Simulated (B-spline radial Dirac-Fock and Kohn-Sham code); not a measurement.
Calculated with an atomic code on a B-spline grid, using a relativistic central-field model (Hartree-Slater potential of the initial state, Latter tail, multipole expansion of the photon field, Dirac-Fock thresholds). Kinetic energies are from the vacuum level. Open shells are spread statistically over j, without multiplet splitting. Without correlation, outer binding energies are uncertain by a few eV, most for open f shells.

Question: A free atom or ion in its tabulated ground configuration is ionised with 500 eV photons and gives these photoelectron lines. Identify it and assign the lines.

```tsv
kinetic energy (eV)	relative cross section
118.0	21.0
184.9	27.2
191.9	55.9
308.3	67.8
309.3	100.0
```

Answer: Br⁷⁺, [Ar] 3d10. Binding energies are hν less the kinetic energy: 3s 382.0 eV, 3p1/2 315.1 eV, 3p3/2 308.1 eV, 3d3/2 191.7 eV, 3d5/2 190.7 eV.

Question: A free atom or ion in its tabulated ground configuration is ionised with 5380 eV photons and gives these photoelectron lines. Identify it and assign the lines.

| kinetic energy (eV) | relative cross section |
| --- | --- |
| 1095.7 | 39.2 |
| 1401.0 | 55.8 |
| 1609.0 | 100.0 |
| 4511.2 | 8.4 |
| 4634.6 | 7.8 |
| 4673.1 | 14.0 |
| 4889.3 | 3.7 |
| 4896.8 | 5.2 |
| 5210.1 | 1.7 |
| 5251.8 | 1.3 |
| 5258.5 | 2.4 |
| 5324.8 | 0.47 |
| 5325.6 | 0.65 |

Answer: In³⁺, [Kr] 4d10. Binding energies are hν less the kinetic energy: 2s 4284.3 eV, 2p1/2 3979.0 eV, 2p3/2 3771.0 eV, 3s 868.8 eV, 3p1/2 745.4 eV, 3p3/2 706.9 eV, 3d3/2 490.7 eV, 3d5/2 483.2 eV, 4s 169.9 eV, 4p1/2 128.2 eV, 4p3/2 121.5 eV, 4d3/2 55.22 eV, 4d5/2 54.35 eV.

Question: A free atom or ion in its tabulated ground configuration is ionised with 529 eV photons and gives these photoelectron lines. Identify it and assign the lines.

```tsv
kinetic energy (eV)	relative cross section
123.3	18.3
198.3	23.6
207.5	49.1
337.8	67.8
339.3	100.0
428.9	3.6
446.5	1.3
447.8	2.6
```

Answer: Rb⁵⁺, [Ar] 3d10 4s2 4p2. Binding energies are hν less the kinetic energy: 3s 405.7 eV, 3p1/2 330.7 eV, 3p3/2 321.5 eV, 3d3/2 191.2 eV, 3d5/2 189.7 eV, 4s 100.1 eV, 4p1/2 82.47 eV, 4p3/2 81.23 eV.

Question: A free atom or ion in its tabulated ground configuration is ionised with 1340 eV photons and gives these photoelectron lines. Identify it and assign the lines.

```tsv
kinetic energy (eV)	relative cross section
72.14	19.9
154.1	34.2
599.1	77.5
621.8	100.0
767.9	1.5
861.0	0.99
985.3	5.7
1122.2	6.0
1140.7	9.3
1264.8	0.22
1286.8	0.95
1296.3	8.1
1299.2	10.2
1317.9	0.051
```

Answer: Rf²⁺, [Rn] 5f14 7s2. Binding energies are hν less the kinetic energy: 4d3/2 1267.9 eV, 4d5/2 1185.9 eV, 4f5/2 740.9 eV, 4f7/2 718.2 eV, 5s 572.1 eV, 5p1/2 479.0 eV, 5p3/2 354.7 eV, 5d3/2 217.8 eV, 5d5/2 199.3 eV, 6p1/2 75.19 eV, 6p3/2 53.20 eV, 5f5/2 43.73 eV, 5f7/2 40.84 eV, 7s 22.14 eV.

Question: A free atom or ion in its tabulated ground configuration is ionised with 1560 eV photons and gives these photoelectron lines. Identify it and assign the lines.

```
kinetic energy (eV)  relative cross section
               9.02                    61.2
              53.34                   100.0
             1047.6                     2.9
             1137.1                     3.4
             1183.8                     7.6
             1331.4                     8.7
             1339.9                    12.6
             1466.0                    0.52
             1493.6                    0.50
             1499.9                     1.1
             1517.7                     3.0
             1519.1                     3.8
```

Answer: Tm³⁺, [Xe] 4f12. Binding energies are hν less the kinetic energy: 3d3/2 1551.0 eV, 3d5/2 1506.7 eV, 4s 512.4 eV, 4p1/2 422.9 eV, 4p3/2 376.2 eV, 4d3/2 228.6 eV, 4d5/2 220.1 eV, 5s 94.04 eV, 5p1/2 66.40 eV, 5p3/2 60.09 eV, 4f5/2 42.33 eV, 4f7/2 40.93 eV.

Cost: 5 timed runs behind this took 1.5 to 12 s of wall time each (median 3.9 s), on one thread of various Arm Neoverse and Intel Xeon processors. The hosts were shared with other jobs.
